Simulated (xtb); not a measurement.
The xtb input:
```
$ xtb mol.xyz --gfn 0 --chrg 1 --alpb hexane --json

# file mol.xyz
5

C     -0.58152487     0.19211987     0.00229310
O      0.54730089    -0.27552580     0.00069148
H     -1.41942885    -0.51991072     0.03534883
H     -0.82073869     1.26382584    -0.02663036
H      1.35090961     0.30757208    -0.02800891
```

Question: What total energy does xtb with GFN0-xTB with ALPB(hexane) give?

Answer: -5.3042 Eh

Question: Give the partial charges in atom order at the level GFN0-xTB with ALPB(hexane).

Answer: C1 0.12, O2 -0.24, H3 0.34, H4 0.30, H5 0.48

Question: Predict the HOMO-LUMO gap from GFN0-xTB with ALPB(hexane).

Answer: 4.44 eV
